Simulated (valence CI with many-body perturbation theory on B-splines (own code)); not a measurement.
Th⁸⁴⁺: input, log and results

Computed by configuration interaction combined with many-body perturbation theory (CI+MBPT): four valence electrons over a frozen Dirac-Fock core [He], radial functions for each j: 6 s, 6 p, 5 d, 3 f, 1 g, with the one-electron correlation potential Σ1 (screened to all orders), the two-electron term Σ2, the three-electron term Σ3, Breit, model QED; selected single and double excitations, second order for the rest, scaled by the run's own slope (own B-spline code, finite nucleus).

Command, and the settings that its task file holds:

```sh
python run_cv.py task.json out
```

```
atom Th  Z=90  mass_number=232  rms_radius_fm=5.7848
core [He]
valence 2s2 2p2
avg = 1
basis = S
breit = 1
cap = 20000
capref = 1200
cscale = 1
de = 0.0
dress = 0
eps = 2e-08
extrap = 1
h = 0.27
hh = 1
l2 = 3
lcore = 6
maxit = 60
n2 = 5
natural = 1
nlev = 30
nno = [3, 3, 3, 2, 1]
nroot = 26
nsp = [3, 3, 2, 1, 0]
pt2 = 1
qed = 1
rpa = 1
s1 = 1
s2 = 1
s3 = 1
screen = 1
tol = 2e-05
whole = 1
```

It took 7.7 s on 1 thread of Arm Neoverse V1, with other jobs on the host.

Log. The first blocks belong to the next ion, which gives the ionisation energy. Fields: 2J, parity (1 odd), roots, reference size, generating configurations, candidates as configurations/state functions, variational space P, stored matrix elements, Davidson steps; e2 is the range of second-order energies in hartree. The first line gives the box (bohr), its intervals, the orbitals and the steps of their self-consistent field. Window is the range of levels sought, series limit the energy at which the first omitted orbital would enter, core excitation an estimate of the first excitation out of the core, left out the lowest levels not solved, and shifts from estimates the range by which levels moved from their first estimate, all in cm⁻¹.

```
rmax 0.7 intervals 51 orbitals 36 references ['2s2 2p2', '2s 2p3', '2p4'] scf 2 t 0.3
2J=1 par=1 roots 2 ref 40 generators 2 cand 653/925 P 544/810 nnz 0 it 0
2J=1 par=1 roots 2 ref 40 generators 2 cand 141/155 P 567/842 nnz 0 it 0
   second order: generators 2 cand 118/123 e2 -0.00000 -0.00000
reference levels 486, estimated 231, window 145592986 1/cm; series limit 202681487, core excitation 736538041
2J=0 par=0 roots 7 ref 32 generators 7 cand 967/1326 P 2405/3551 nnz 9.2e+05 it 4
2J=0 par=0 roots 7 ref 32 generators 10 cand 789/1249 P 2486/3679 nnz 9.9e+05 it 4
   second order: generators 14 cand 1806/2850 e2 -0.00001 -0.00000
2J=2 par=0 roots 7 ref 67 generators 9 cand 3098/9575 P 1383/3998 nnz 1.5e+06 it 4
2J=2 par=0 roots 7 ref 67 generators 12 cand 3063/10997 P 2806/8678 nnz 5.9e+06 it 5
   second order: generators 15 cand 1640/6317 e2 -0.00001 -0.00000
2J=4 par=0 roots 8 ref 73 generators 10 cand 3825/15404 P 1265/4000 nnz 1.6e+06 it 4
2J=4 par=0 roots 8 ref 73 generators 13 cand 4108/20304 P 2988/11139 nnz 9.5e+06 it 5
   second order: generators 17 cand 2385/13165 e2 -0.00003 -0.00000
2J=4 par=1 roots 8 ref 71 generators 9 cand 3852/15574 P 1228/4000 nnz 1.6e+06 it 4
2J=4 par=1 roots 8 ref 71 generators 12 cand 4129/20241 P 2827/10699 nnz 9.1e+06 it 5
   second order: generators 14 cand 2530/13542 e2 -0.00003 -0.00000
2J=2 par=1 roots 9 ref 66 generators 10 cand 3077/9577 P 1459/3998 nnz 1.5e+06 it 4
2J=2 par=1 roots 9 ref 66 generators 13 cand 3040/11053 P 2813/8582 nnz 5.8e+06 it 5
   second order: generators 16 cand 1686/6469 e2 -0.00002 -0.00000
2J=6 par=1 roots 3 ref 48 generators 3 cand 2085/8886 P 1259/3998 nnz 1.6e+06 it 4
2J=6 par=1 roots 3 ref 48 generators 6 cand 2377/13103 P 2261/8343 nnz 6.3e+06 it 5
   second order: generators 8 cand 2361/13805 e2 -0.00001 -0.00000
2J=0 par=1 roots 4 ref 25 generators 4 cand 1009/1353 P 2265/3436 nnz 8.9e+05 it 4
2J=0 par=1 roots 4 ref 25 generators 7 cand 885/1315 P 2341/3543 nnz 9.4e+05 it 4
   second order: generators 10 cand 1606/2526 e2 -0.00000 -0.00000
2J=6 par=0 roots 2 ref 46 generators 2 cand 1880/7947 P 1190/3999 nnz 1.6e+06 it 4
2J=6 par=0 roots 2 ref 46 generators 5 cand 2508/13125 P 1949/7199 nnz 4.8e+06 it 5
   second order: generators 8 cand 2606/14838 e2 -0.00002 -0.00001
left out: unestimated 211142057, estimated 166975532, shifts from estimates 0 to 120
operators 0.1
```

The Davidson iterations converged.

No measured spectrum was set against this ion. As an estimate, large intervals hold to a few tenths of a per cent, small ones and those within an open d or f shell to about a per cent.

```
Valence energy                            : -4453.557 hartree
Ionisation energy                         : 29414 eV (NIST: 29410 ± 200 eV (theoretical))
Reference configurations for the orbitals : 2s2 2p2, 2s 2p3, 2p4
Radial orbitals                           : 36
Box radius                                : 0.6867 bohr
Largest variational space                 : 11139
Lowest levels                             : (2s^2 2p1/2^2) J=0 0.00, (2s^2 2p1/2 2p3/2) J=1 263.10, (2s^2 2p1/2 2p3/2) J=2 264.35, (2s 2p1/2^2 2p3/2) J=2 294.26, (2s 2p1/2^2 2p3/2) J=1 302.77, (2s^2 2p3/2^2) J=2 530.76, (2s^2 2p3/2^2) J=0 536.97, (2s 2p1/2 2p3/2^2) J=2 [a] 554.90, (2s 2p1/2 2p3/2^2) J=3 558.32, (2s 2p1/2 2p3/2^2) J=0 565.18, (2s 2p1/2 2p3/2^2) J=1 [a] 567.34, (2s 2p1/2 2p3/2^2) J=2 [b] 567.74, (2s 2p1/2 2p3/2^2) J=1 [b] 568.23, (2p1/2^2 2p3/2^2) J=2 600.68 Ry
```

Levels are named by their leading jj configuration (3d3/2^4 stands for four electrons in 3d with j = 3/2), which in mixed levels can hold well under half, so a name can repeat and another be missing. Letters in brackets count levels of one name in rising energy.
